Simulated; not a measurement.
Numerical settings for the mendelevium ion Md2+, [Rn] 5f13. All-electron calculation, scalar-relativistic Kohn-Sham, LDA (Slater exchange, Perdew-Wang correlation), spin-polarised, spherical densities, point nucleus; open shells are filled with parallel spins first (spin-orbit coupling, left out, can overturn this in heavy ions). Program: a radial shooting solver on a logarithmic mesh with Libxc functionals. The defaults (mesh step 0.008 in ln r, mesh end at 40 bohr or more with all orbitals vanishing there, Anderson mixing 0.5 over 9 steps, residual threshold near 1e-9 with the energy settled to 1e-9 hartree or 1e-11 of itself, here a cap of 84 iterations) give E = -35636.076 hartree and 5f at -20.315 eV in 16 iterations. Run on one thread of a shared host, so times are rough (Arm Neoverse V1): 0.41 s of CPU time, 0.41 s wall, 16 iterations on 2587 mesh points. Changes against that run (0 stands for a change within the tolerance of the run):

| setting | iterations | converged | E (mhartree) | e(5f) (meV) | CPU (s) |
|---|---|---|---|---|---|
| mesh step in ln r 0.12 | 4 | no | diverged | - | 0.02 |
| mesh step in ln r 0.003 | 16 | yes | 0 | 0 | 1.1 |
| mesh step in ln r 0.005 | 16 | yes | 0 | 0 | 0.65 |
| mesh end (bohr) 12 | 16 | yes | 0 | 0 | 0.4 |
| mesh end (bohr) 3 | 15 | yes | +649 | +6.82e+03 | 0.36 |
| residual threshold 0.1 | 11 | yes | -0.00386 | +6.49 | 0.32 |
| residual threshold 1e-16 | 84 | no | 0 | 0 | 0.87 |
| mixing 0.05 | 25 | yes | 0 | 0 | 0.63 |
| linear mixing, mixing 0.05 | 84 | no | -50.5 | -166 | 2.1 |
| linear mixing, mixing 0.8 | 84 | no | +6.02e+04 | +1.23e+04 | 3.8 |
| mixing history 2 | 26 | yes | 0 | 0 | 0.59 |
| iteration cap 5 | 5 | no | +33 | -1.63e+03 | 0.17 |

Settings that end as converged yet miss the energy by more than 1 mhartree: mesh end (bohr) 3 (+0.649 hartree). A mesh that ends early acts as a hard wall.
